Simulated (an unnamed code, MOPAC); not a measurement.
Dissociation curve of PH, singlet (an excited spin state: the ground state is a triplet).

Levels: RHF/cc-pVTZ (unnamed code); AM1, restricted, heats of formation (MOPAC); FCI = full CI/cc-pVTZ, frozen core in the unnamed code.

Energies relative to the lowest point of each curve between 1.21 and 1.72 Å, where full CI is lowest, in kJ/mol:

```tsv
R / Å	RHF	AM1
1.14	128.8	60.3
1.21	62.6	25.0
1.26	32.4	10.0
1.39	0.0	1.4
1.44	0.1	7.4
1.50	6.4	19.9
1.64	39.1	65.9
2.03	180.4	239.0
2.19	240.3	306.2
3.01	483.7	541.2
3.42	565.1	593.3
3.96	642.4	636.7
```

What does FCI give at the same points?

1.14: 133.0; 1.21: 66.6; 1.26: 35.9; 1.39: 1.2; 1.44: 0.0; 1.50: 4.5; 1.64: 31.5; 2.03: 147.1; 2.19: 191.8; 3.01: 317.5; 3.42: 333.9; 3.96: 340.4 (kJ/mol).

The restricted form behind RHF, AM1 keeps the bonding electrons paired and can't separate into open-shell fragments. Also computed but left out beside FCI, since their determinant holds another spin at the minimum (<S²> over 0.7 above the pure value): UHF, UMP2, UCCSD, UCCSD(T), UKS-B3LYP, UKS-CAM-B3LYP, UKS-PBE, UKS-B3LYP/6-31G*, UKS-M06-2X/6-31G*, UHF/6-31G*, UKS-LDA (SVWN5)/6-31G*.
